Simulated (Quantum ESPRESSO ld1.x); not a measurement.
Species: Np+. Configuration: [Rn] 5f4 6d1 7p1 (not the ground configuration).

Method: scalar-relativistic Kohn-Sham, LDA (Slater exchange, VWN5 correlation), spin-polarised, spherical densities, point nucleus; open shells are filled with parallel spins first; computed with ld1.x of Quantum ESPRESSO 7.5.

Energy parts (eV):
total: -782402.9
kinetic: 925530.7
electron-nucleus: -1985230.6
Hartree: 290003.9
exchange-correlation: -12706.9

Orbitals (lengths in bohr, moments of r in powers of bohr; <r^-3> diverges for s and p1/2):
1s up: occ. 1; eigenvalue (eV) -119149
1s down: occ. 1; eigenvalue (eV) -119149
2s up: occ. 1; eigenvalue (eV) -22378.2
2s down: occ. 1; eigenvalue (eV) -22378.1
2p up: occ. 3; eigenvalue (eV) -18514.9; <r^-3> 49740
2p down: occ. 3; eigenvalue (eV) -18514.9; <r^-3> 49740
3s up: occ. 1; eigenvalue (eV) -5676.42
3s down: occ. 1; eigenvalue (eV) -5676.04
3p up: occ. 3; eigenvalue (eV) -4607.72; <r^-3> 12110
3p down: occ. 3; eigenvalue (eV) -4607.33; <r^-3> 12120
3d up: occ. 5; eigenvalue (eV) -3698.38; <r^-3> 1333
3d down: occ. 5; eigenvalue (eV) -3698.06; <r^-3> 1333
4s up: occ. 1; eigenvalue (eV) -1461.54
4s down: occ. 1; eigenvalue (eV) -1461.24
4p up: occ. 3; eigenvalue (eV) -1112.75; <r^-3> 3206
4p down: occ. 3; eigenvalue (eV) -1112.48; <r^-3> 3205
4d up: occ. 5; eigenvalue (eV) -768.143; <r^-3> 322.0
4d down: occ. 5; eigenvalue (eV) -767.845; <r^-3> 322.0
4f up: occ. 7; eigenvalue (eV) -404.586; <r^-3> 72.28
4f down: occ. 7; eigenvalue (eV) -404.174; <r^-3> 72.30
5s up: occ. 1; eigenvalue (eV) -334.021
5s down: occ. 1; eigenvalue (eV) -332.698
5p up: occ. 3; eigenvalue (eV) -225.403; <r^-3> 770.9
5p down: occ. 3; eigenvalue (eV) -223.720; <r^-3> 775.4
5d up: occ. 5; eigenvalue (eV) -112.952; <r^-3> 63.18
5d down: occ. 5; eigenvalue (eV) -110.899; <r^-3> 63.69
6s up: occ. 1; eigenvalue (eV) -58.6385
6s down: occ. 1; eigenvalue (eV) -56.3525
6p up: occ. 3; eigenvalue (eV) -32.4133; <r^-3> 125.9
6p down: occ. 3; eigenvalue (eV) -30.4258; <r^-3> 123.0
5f up: occ. 4; eigenvalue (eV) -12.7751; <r^-3> 6.276
5f down: occ. 0; eigenvalue (eV) -10.5395; <r^-3> 6.210
6d up: occ. 1; eigenvalue (eV) -9.6883; <r^-3> 4.889
6d down: occ. 0; eigenvalue (eV) -8.2108; <r^-3> 4.557
7p up: occ. 1; eigenvalue (eV) -6.5698; <r^-3> 14.61
7p down: occ. 0; eigenvalue (eV) -5.5921; <r^-3> 12.49

The highest occupied level is 7p up at -6.570 eV. The configuration is held as typed, so some empty levels lie below it. Spin moment in Bohr magnetons: 6. The density falls to 0.001 e/bohr^3 at r = 5.00 bohr.

Cost: the calculation behind this took 0.91 s of wall time on one thread (processor not recorded).
